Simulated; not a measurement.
Reaction (substitution at a C–O bond): `CO[SiH](O)C=O` + `O[Si](O)(O)O` → `CO[Si](O)(O)O` + `O=C[SiH](O)O`

Computed with an electronic-structure code on PBE0-D4/def2-TZVP structures; ΔE is electronic, products minus reactants. CBS: MP2 limit from def2 TZ/QZ plus the TZ coupled-cluster correction, frozen cores. This one scheme is used for every species. DFT in def2-TZVPP. One conformer a species, not always the lowest.

Problem. Is it downhill or uphill in electronic energy at CCSD(T)/CBS, and by how much? (An estimate is asked.)

Solution. Computed: Uphill: ΔE = +2.2 kcal/mol.

Problem. What do these levels give: ωB97X-V, PBE, PBE0, HF/def2-TZVPP, MP2/def2-QZVPP, MP2/CBS(def2)? (Estimate.)

Solution. The program gave: ωB97X-V 2.3, PBE 2.2, PBE0 2.4, HF/def2-TZVPP 3.1, MP2/def2-QZVPP 2.2, MP2/CBS(def2) 2.1 kcal/mol.

Largest T1 diagnostic among the species: 0.014.

Wall-clock times of runs on species here: CCSD(T)/def2-TZVPP single point (4 runs), 10 s to 6 min each. They ran on 2 to 4 threads of Arm Neoverse V2 (where recorded), plus one NVIDIA H100 GPU for one of the runs. Some shared hosts and GPUs; development build.
